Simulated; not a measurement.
Results of a calculation; reference values are marked as such.
Hg2+, configuration [Kr] 4d10 4f14 5s1 5p6 5d10 6d1 (not the ground configuration). Level of theory: Dirac Kohn-Sham, BLYP, spin-unpolarised, spherical densities, point nucleus; open shells are shared between the two j in proportion to 2j + 1 (a radial shooting solver on a logarithmic mesh with Libxc functionals).

Spin-orbit splittings of the eigenvalues, e(l+1/2) - e(l-1/2), with zeta = 2 splitting/(2l+1) and mean radii in bohr:

| shell | occ. | splitting (eV) | zeta (eV) | <r> j=l-1/2 | <r> j=l+1/2 |
|---|---|---|---|---|---|
| 2p | 6 | 1949 | 1299 | 0.05692 | 0.06559 |
| 3p | 6 | 431.6 | 287.8 | 0.1704 | 0.1863 |
| 3d | 10 | 92.47 | 36.99 | 0.1621 | 0.1669 |
| 4p | 6 | 104.3 | 69.53 | 0.4011 | 0.4352 |
| 4d | 10 | 19.45 | 7.778 | 0.4423 | 0.4534 |
| 4f | 14 | 4.209 | 1.203 | 0.4779 | 0.4845 |
| 5p | 6 | 18.85 | 12.57 | 0.9619 | 1.054 |
| 5d | 10 | 2.151 | 0.8606 | 1.347 | 1.392 |
| 6p | 0 | 2.093 | 1.395 | 2.656 | 2.905 |
| 6d | 1 | 0.1836 | 0.07345 | 4.336 | 4.423 |

Cost: the calculation behind this took 0.2 s on one thread (processor not recorded).
